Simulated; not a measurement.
Species: Bh4+. Configuration: [Rn] 5f14 6d3.

Calculated with a radial shooting solver on a logarithmic mesh with Libxc functionals: scalar-relativistic Kohn-Sham, BLYP, spin-polarised, spherical densities, point nucleus; open shells are filled with parallel spins first (spin-orbit coupling, left out, can overturn this in heavy ions).

Energy parts (eV):
total: -1131109.14
kinetic: 1460069.04
electron-nucleus: -2978107.80
Hartree: 403983.58
exchange-correlation: -17053.96

Orbitals (lengths in bohr, moments of r in powers of bohr; r(max) is where P^2 peaks):
| orbital | occ. | eigenvalue (eV) | r(max) | <r> |
|---|---|---|---|---|
| 1s up | 1 | -170850.0 | 0.005884 | 0.01062 |
| 1s down | 1 | -170850.0 | 0.005884 | 0.01062 |
| 2s up | 1 | -34050.56 | 0.03728 | 0.04463 |
| 2s down | 1 | -34050.47 | 0.03728 | 0.04463 |
| 2p up | 3 | -26250.66 | 0.03389 | 0.04412 |
| 2p down | 3 | -26250.57 | 0.03389 | 0.04412 |
| 3s up | 1 | -9028.434 | 0.1073 | 0.1161 |
| 3s down | 1 | -9028.404 | 0.1073 | 0.1161 |
| 3p up | 3 | -6936.123 | 0.1147 | 0.1247 |
| 3p down | 3 | -6936.092 | 0.1147 | 0.1247 |
| 3d up | 5 | -5569.514 | 0.09467 | 0.1146 |
| 3d down | 5 | -5569.452 | 0.09467 | 0.1146 |
| 4s up | 1 | -2535.354 | 0.2378 | 0.2482 |
| 4s down | 1 | -2535.279 | 0.2378 | 0.2482 |
| 4p up | 3 | -1858.549 | 0.2632 | 0.2758 |
| 4p down | 3 | -1858.483 | 0.2632 | 0.2758 |
| 4d up | 5 | -1337.912 | 0.2658 | 0.2847 |
| 4d down | 5 | -1337.833 | 0.2658 | 0.2847 |
| 4f up | 7 | -835.9634 | 0.2251 | 0.2720 |
| 4f down | 7 | -835.8880 | 0.2251 | 0.2720 |
| 5s up | 1 | -653.6109 | 0.4776 | 0.4951 |
| 5s down | 1 | -653.4272 | 0.4776 | 0.4951 |
| 5p up | 3 | -432.1340 | 0.5430 | 0.5696 |
| 5p down | 3 | -431.9746 | 0.5430 | 0.5696 |
| 5d up | 5 | -247.2316 | 0.6001 | 0.6491 |
| 5d down | 5 | -247.0740 | 0.6002 | 0.6488 |
| 5f up | 7 | -77.9068 | 0.6860 | 0.8289 |
| 5f down | 7 | -77.4988 | 0.6856 | 0.8242 |
| 6s up | 1 | -140.2596 | 0.9721 | 1.048 |
| 6s down | 1 | -139.4334 | 0.9700 | 1.043 |
| 6p up | 3 | -85.3203 | 1.186 | 1.313 |
| 6p down | 3 | -83.7708 | 1.180 | 1.305 |
| 6d up | 3 | -43.0105 | 1.572 | 1.819 |
| 6d down | 0 | -41.0731 | 1.566 | 1.836 |
| 7s up | 0 | -41.9522 | 2.177 | 2.345 |
| 7s down | 0 | -40.4895 | 2.202 | 2.386 |
| 7p up | 0 | -29.5344 | 2.769 | 2.960 |

The highest occupied level is 6d up at -43.010 eV. The density falls to 0.001 e/bohr^3 at r = 3.40 bohr. For comparison, the ionisation energy in NIST's Atomic Spectra Database is 49.0 eV (semi-empirical). In exact Kohn-Sham theory the highest level is minus the ionisation energy, but local and semilocal functionals leave it too shallow, through self-interaction and a potential that decays too fast; potentials with the right tail come closer. Summed over all electrons, <r^2> = 47.01 bohr^2, which gives a Langevin (diamagnetic) susceptibility term of -37.2 x 10^-6 cm^3/mol. Spin moment in Bohr magnetons: 3.

The run behind this took 0.4 s (wall time) on one thread (processor not recorded).
